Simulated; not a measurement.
Saddle point of C$_{2}$H$_{7}$BFN, singlet (C₂H₇BFN ([CH3][N]([CH3])[BH][F]) → C₂H₅BFN ([CH3][N]1[CH2][B]1[F]) + H₂; bonds formed: B1–C5, H2–H6; bonds broken: B1–H2, C5–H6), PBE0-D4/def2-TZVP structure:

```
12
angstrom
B -0.6209 -0.1131 -1.0281
H -0.4313 -1.4135 -0.8551
N -0.3636 0.5544 0.2350
C -0.1699 -0.0450 1.5296
C 0.7350 0.6909 -0.6603
H 0.2754 -1.0164 -1.3521
F -1.5800 0.0922 -1.9621
H 0.2110 0.6998 2.2339
H -1.1249 -0.4145 1.9077
H 0.5450 -0.8828 1.5130
H 0.8487 1.6508 -1.1575
H 1.6755 0.1971 -0.4043
```

Energies are electronic, without zero-point energy. Barriers and step energies count from the start structure reached by relaxing down the imaginary mode; all methods use the PBE0-D4 structures, on which another method's saddle can fall below an end. Computed with an electronic-structure code (basis: def2-TZVPP, with def2-QZVPP for the basis limit); correlated methods freeze the cores. B3LYP uses VWN-RPA correlation. Extrapolation: Hartree–Fock as exp(−7.88 √X), correlation as X^−2.97.

```tsv
method	barrier (kJ/mol)	step energy (kJ/mol)
SPW92	?	252.1
PBE-D4	296.4	230.7
BLYP-D4	?	232.8
r2SCAN-D4	?	243.9
B97M-V	318.6	239.5
PBE0-D4	317.6	244.9
B3LYP-D4	340.6	244.9
r2SCAN0-D4	329.3	252.1
BHLYP-D4	368.5	262.5
CAM-B3LYP-D4	348.4	253.7
wB97X-V	340.3	249.6
wB97M-V	336.7	246.1
B2PLYP	344.2	246.9
PBE-QIDH	334.9	253.6
RPA on PBE	345.1	248.7
HF	421.7	269.2
MP2	335.5	246.2
CCSD	358.0	255.9
CCSD(T)	345.9	251.6
```

Task: Fill in the withheld barriers. (To be estimated.)

Result: Computed: SPW92 279.4; r2SCAN-D4 314.7; BLYP-D4 325.8 kJ/mol. Each is the energy of the saddle less that of the start structure, by the same method.

For comparison, the barrier by CCSD(T) at an estimated basis limit (MP2 extrapolated from triple and quadruple zeta, plus CCSD(T) − MP2 in triple zeta) is 344.3 kJ/mol.

No T1 diagnostic of these runs exceeds 0.013.

Labels in which every atom is bracketed show which atoms are joined, not bond orders.

For scale, one of the runs: CCSD(T)/def2-TZVPP, 253 basis functions, launched by `dft run in.yaml --threads 4 --pin off --events-out ev --progress --plain --max-ram 9574MiB`. Hardware: 4 CPU threads of an Arm Neoverse V1, shared host. Wall time 2.9 min; peak host memory 6 GiB.
